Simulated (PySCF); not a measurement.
These 4 structures share the formula C7H20BP. Computed with PySCF, PBE0-D3(BJ)/def2-SVP geometry optimisation, gas phase. Energies are electronic, without zero-point or thermal terms, for one conformer each. No frequencies were run at this level. Point groups hold within 0.08 Å.

Question: Order them by energy at this level, lowest first, and give relative energies in kcal/mol.
A. `[BH3-:1][P@@H+:2]([CH2:3][CH2:4][CH3:5])[C:6]([CH3:7])([CH3:8])[CH3:9]` with B1–P2–C3–C4 -57°, P2–C3–C4–C5 179°
B. `[BH3-:1][P@+:2]([CH3:3])([CH2:4][CH3:5])[C:6]([CH3:7])([CH3:8])[CH3:9]` with B1–P2–C4–C5 46°
C. `[BH3-:1][P@+:2]([CH3:3])([CH2:4][CH2:5][CH3:6])[CH:7]([CH3:8])[CH3:9]` with B1–P2–C4–C5 -63°, P2–C4–C5–C6 174°, B1–P2–C7–C8 177°
D. `[BH3-:1][P+:2]([CH3:3])([CH:4]([CH3:5])[CH3:6])[CH:7]([CH3:8])[CH3:9]` with B1–P2–C4–C5 -63°, B1–P2–C7–C8 179°

Answer: B (0.0), C (0.2), D (0.3), A (7.6).

Neighbours under 2.5 kcal/mol apart ([BH3-][P@+](C)(CC)C(C)(C)C and [BH3-][P@+](C)(CCC)C(C)C; [BH3-][P@+](C)(CCC)C(C)C and [BH3-][P+](C)(C(C)C)C(C)C) can change places with a better method, another conformer or zero-point energy.

```json
{"SMILES": "[BH3-][P@+](C)(CC)C(C)(C)C", "E (Eh)": "-644.20105", "E rel (kcal/mol)": "0.0", "dipole (D)": "5.07", "point group": "C1", "A, B, C (MHz)": "1741, 982.9, 943.3"}
{"SMILES": "[BH3-][P@+](C)(CCC)C(C)C", "E (Eh)": "-644.20080", "E rel (kcal/mol)": "0.2", "dipole (D)": "5.17", "point group": "C1", "A, B, C (MHz)": "1651, 864.1, 750.2"}
{"SMILES": "[BH3-][P+](C)(C(C)C)C(C)C", "E (Eh)": "-644.20064", "E rel (kcal/mol)": "0.3", "dipole (D)": "5.14", "point group": "C1", "A, B, C (MHz)": "1667, 1008, 901.5"}
{"SMILES": "[BH3-][P@@H+](CCC)C(C)(C)C", "E (Eh)": "-644.18897", "E rel (kcal/mol)": "7.6", "dipole (D)": "4.95", "point group": "C1", "A, B, C (MHz)": "2056, 746.5, 648.4"}
```

How do the relative energies change in single points at PBE0/pcSseg-1 (no added dispersion term) on the same geometries?

```
                    SMILES  PBE0-D3(BJ)/def2-SVP (kcal/mol)  PBE0/pcSseg-1 (kcal/mol)  shift
[BH3-][P@+](C)(CC)C(C)(C)C                              0.0                       0.6   +0.6
  [BH3-][P@+](C)(CCC)C(C)C                              0.2                       0.0   -0.2
 [BH3-][P+](C)(C(C)C)C(C)C                              0.3                       1.0   +0.7
[BH3-][P@@H+](CCC)C(C)(C)C                              7.6                       7.4   -0.2
```

Each column counts from its own lowest isomer. [BH3-][P@+](C)(CCC)C(C)C becomes the lowest; the largest shift is 0.7 kcal/mol.

As an exercise, what shares would exp(−E/RT) give at 1000 K from these electronic energies alone (no entropy, no degeneracies)?

RT = 1.987 kcal/mol: [BH3-][P@+](C)(CC)C(C)(C)C 35.4 %, [BH3-][P@+](C)(CCC)C(C)C 32.8 %, [BH3-][P+](C)(C(C)C)C(C)C 31.1 %, [BH3-][P@@H+](CCC)C(C)(C)C 0.8 %.

Wall-clock times with 29 atoms in the input: PBE0/pcSseg-1 NMR shielding (4 runs), 46 to 82 s each; PBE0-D3(BJ)/def2-SVP geometry optimisation (4 runs), 2.7 to 4.5 min each. They ran on one thread of various AMD EPYC, Arm Neoverse and Intel Xeon processors. The times give a sense of scale, and aren't a controlled comparison. The hosts were shared with other jobs, which can slow a run.
